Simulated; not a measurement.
Computed with an electronic-structure code on PBE0-D4/def2-TZVP structures; ΔE is electronic, products minus reactants. CCSD(T)/CBS is the MP2 limit (def2-TZVPP, def2-QZVPP) plus CCSD(T) − MP2 in def2-TZVPP, frozen cores. For Ge outer-core shells are correlated without core-valence functions, which leaves a few kJ/mol of doubt a bond. Scalar relativity is left out up to krypton. Each species was taken in one conformer, which may not be the lowest.

Reaction (formal exchange of groups at the Si–Ge bond): `Cl[SiH](Cl)[GeH3]` + `NCc1ccccc1` → `NC[SiH](Cl)Cl` + `[GeH3][c]1ccccc1`

`Cl[SiH](Cl)[GeH3]`:

Cartesian coordinates in Å:
```
Cl 2.049 1.377 0.887
Si 0.368 1.045 -0.241
Cl 0.876 1.068 -2.229
Ge -0.543 -1.078 0.311
H -0.545 2.188 -0.010
H -1.794 -1.337 -0.541
H 0.510 -2.156 0.024
H -0.921 -1.106 1.799
```

`NCc1ccccc1`:

```xyz
17

N     1.805   -1.931    0.700
C     1.270   -1.356   -0.530
C     0.250   -0.267   -0.329
C     0.642    1.064   -0.218
C    -0.287    2.062    0.034
C    -1.629    1.741    0.176
C    -2.035    0.420    0.058
C    -1.101   -0.573   -0.194
H     1.049   -2.311    1.258
H     2.231   -1.203    1.262
H     2.111   -0.970   -1.113
H     0.831   -2.168   -1.116
H     1.691    1.321   -0.336
H     0.036    3.094    0.114
H    -2.358    2.520    0.369
H    -3.083    0.163    0.157
H    -1.425   -1.605   -0.293
```

`NC[SiH](Cl)Cl`:

Z-matrix (Å, degrees):
```
C
Si 1 1.874
N 1 1.458 2 114.9
H 1 1.095 2 108.6 3 -122.7
H 1 1.095 2 108.6 3 122.7
Cl 2 2.053 1 108.4 3 58.6
Cl 2 2.052 1 108.4 3 -58.7
H 2 1.480 1 116.0 3 180.0
H 3 1.013 1 110.5 2 -59.1
H 3 1.013 1 110.6 2 59.1
```

`[GeH3][c]1ccccc1`:

Cartesian coordinates in Å:
```
Ge 1.402 2.089 -0.054
C 0.326 0.469 -0.004
C -0.717 0.336 0.910
C -1.499 -0.810 0.933
C -1.246 -1.840 0.040
C -0.209 -1.722 -0.874
C 0.571 -0.575 -0.893
H 2.823 1.750 -0.535
H 1.461 2.712 1.351
H 0.793 3.121 -1.020
H -0.924 1.131 1.619
H -2.306 -0.899 1.651
H -1.855 -2.737 0.058
H -0.004 -2.527 -1.571
H 1.383 -0.500 -1.610
```

```csv
species,MP2/def2-QZVPP energy (Eh)
`Cl[SiH](Cl)[GeH3]`,-3286.92025
`NCc1ccccc1`,-326.31584
`NC[SiH](Cl)Cl`,-1304.34440
`[GeH3][c]1ccccc1`,-2308.89277
```

**Question.** Work out ΔE.

**Answer.** ΔE = (-1304.34440) + (-2308.89277) − (-3286.92025) − (-326.31584) = -0.00108 Eh = -2.8 kJ/mol. CCSD(T)/CBS gives +2.6 kJ/mol.

Largest T1 diagnostic among the species: 0.011.

In def2-TZVPP, CCSD(T) changes the Hartree–Fock value by −4.5 kJ/mol (the triples alone add −1.0 kJ/mol) and MP2 changes it by −9.5 kJ/mol. The D4 term adds −3.5 kJ/mol with B3LYP and −1.6 kJ/mol with PBE0; it sums over pairs of atoms, weighted by their polarisabilities, and B3LYP, whose exchange is more repulsive, gets the larger term.

B3LYP here is the variant with VWN-RPA as its local correlation; programs differ in this.

Wall times of runs on species here (8 to 17 atoms): PBE0-D4/def2-TZVPP single point (4 runs), 4.1 to 8 s each on 2 to 4 threads, plus one NVIDIA H100 GPU for 2 of the runs; MP2/def2-QZVPP single point (4 runs), 9 to 25 s each on 2 to 4 threads, plus one NVIDIA H100 GPU for 2 of the runs; PBE0-D4/def2-TZVP relaxation (4 runs), 16 to 33 s each on 2 to 4 threads, plus one NVIDIA H100 GPU for 2 of the runs; CCSD(T)/def2-TZVPP single point (4 runs), 22 s to 3.2 min each on 2 to 4 threads, plus one NVIDIA H100 GPU for 2 of the runs; PBE0-D4/def2-TZVP vibrational analysis (2 runs), 1.8 to 3.5 min each on 2 to 4 threads, plus one NVIDIA H100 GPU for one of the runs. They ran on various AMD EPYC, Arm Neoverse and Intel Xeon processors. The hosts and some GPUs were shared, and the program was a development build.
